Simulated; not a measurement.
**Ligand exchange: InH2(SH) + GaH(SH)2 → InH(SH)2 + GaH2(SH)**

Species: InH2(SH), singlet; GaH(SH)2, singlet; InH(SH)2, singlet; GaH2(SH), singlet. The partners trade H for SH: In–H and Ga–SH bonds give way to In–SH and Ga–H.

Shapes, held fixed at every level: PBE0-D4/def2-TZVP. Flexible molecules stand in one conformer, not always the lowest. Programs: an electronic-structure code. The zero-point and thermal change to 298 K, harmonic and unscaled (PBE0-D4/def2-TZVP), is +1.1 kJ/mol.

```json
{"level": "HF/def2-SVP", "kind": "Hartree–Fock", "ΔH(298 K) (kJ/mol)": "+1.3", "less CCSD(T)/def2-TZVPP": "-1.7", "core time (sum over the molecules)": "–"}
{"level": "SPW92/def2-TZVPP", "kind": "LDA", "ΔH(298 K) (kJ/mol)": "+5.1", "less CCSD(T)/def2-TZVPP": "+2.1", "core time (sum over the molecules)": "8.7 s"}
{"level": "PBE0-D4/def2-TZVPP", "kind": "global hybrid", "ΔH(298 K) (kJ/mol)": "+3.1", "less CCSD(T)/def2-TZVPP": "+0.1", "core time (sum over the molecules)": "18 s"}
{"level": "r2SCAN0-D4/def2-TZVPP", "kind": "global hybrid", "ΔH(298 K) (kJ/mol)": "+3.2", "less CCSD(T)/def2-TZVPP": "+0.2", "core time (sum over the molecules)": "32 s"}
{"level": "B2PLYP/def2-TZVPP", "kind": "double hybrid", "ΔH(298 K) (kJ/mol)": "+0.8", "less CCSD(T)/def2-TZVPP": "-2.2", "core time (sum over the molecules)": "32 s"}
{"level": "MP2/def2-SVP", "kind": "perturbation theory", "ΔH(298 K) (kJ/mol)": "+3.7", "less CCSD(T)/def2-TZVPP": "+0.7", "core time (sum over the molecules)": "–"}
{"level": "CCSD(T)/def2-TZVPP", "kind": "coupled cluster or CI", "ΔH(298 K) (kJ/mol)": "+3.0", "less CCSD(T)/def2-TZVPP": "0.0", "core time (sum over the molecules)": "58 s"}
```

The highest level, CCSD(T)/def2-TZVPP, gives ΔH(298 K) = +3.0 kJ/mol; the levels span +0.8 to +5.1. That is about zero within the method's error. The column of differences is taken from that level and isn't an error. No measured value is set beside it here. For atoms past krypton def2 sets carry core potentials with scalar relativity. Relativity is left out for Ga. Outer-core shells of Ga, In are correlated, in sets that cover them unevenly. Core time is wall time times threads, on shared x86 and Arm servers, and rough.

Run times: 28 timed runs behind this (inputs of 5 to 6 atoms) needed 0.65 s to 2 min of wall time each (median 3.4 s), on 2 threads of AMD EPYC 7R13 (where recorded), plus one NVIDIA H100 GPU for 2 of the runs. For example: CCSD(T)/def2-SVP single point (4 runs), 0.85 to 4.2 s each on 2 threads; PBE0-D4/def2-TZVPP single point (4 runs), 1.4 to 3.8 s each on 2 threads; CCSD(T)/def2-TZVPP single point (4 runs), 4.3 to 10 s each on 2 threads, plus one NVIDIA H100 GPU for 2 of the runs; PBE0-D4/def2-TZVP vibrational analysis (4 runs), 27 s to 2 min each on 2 threads. The times give a sense of scale, and aren't a controlled comparison. Some hosts and some GPUs were shared with other jobs. The program was a development build.
